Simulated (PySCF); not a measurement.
C2H6NO, charge +1, singlet, at a GFN2-xTB geometry.

Input for PySCF:
```python
from pyscf import gto, scf, dft, solvent

mol = gto.Mole()
mol.atom = '''
    O     0.318597    1.282346    0.055518
    C     0.045989    0.030480   -0.005547
    N     0.971309   -0.890866   -0.039247
    C    -1.383354   -0.330034   -0.021039
    H     0.728290   -1.872419   -0.084366
    H    -1.960376    0.454212   -0.508311
    H    -1.563605   -1.288230   -0.499661
    H    -1.746483   -0.388630    1.008214
    H     1.963033   -0.678155   -0.014999
    H     1.255393    1.547845    0.089227
'''
mol.basis = '6-31g*'
mol.charge = 1
mol.spin = 0
mol.verbose = 3
mol.build()

mf = dft.RKS(mol)
mf.xc = 'm062x'
mf = mf.PCM()
mf.with_solvent.method = 'IEF-PCM'
mf.with_solvent.eps = 1.8819
mf.kernel()
```

Task: Predict the nuclear repulsion energy from M062X/6-31G*, IEF-PCM(n-hexane) (PySCF).

Result: 131.3688 Eh

Task: Estimate the Mulliken (on the basis functions themselves) charges in atom order that M062X/6-31G*, IEF-PCM(n-hexane) returns for this input.

Result: O1 -0.53, C2 0.64, N3 -0.72, C4 -0.59, H5 0.45, H6 0.27, H7 0.25, H8 0.28, H9 0.44, H10 0.50

Task: What HOMO-LUMO gap does M062X/6-31G*, IEF-PCM(n-hexane) give?

Result: 11.46 eV

Task: Estimate the HOMO energy that M062X/6-31G*, IEF-PCM(n-hexane) returns for this input.

Result: -14.16 eV

Task: Give the total energy at the level M062X/6-31G*, IEF-PCM(n-hexane).

Result: -209.499946 Ha
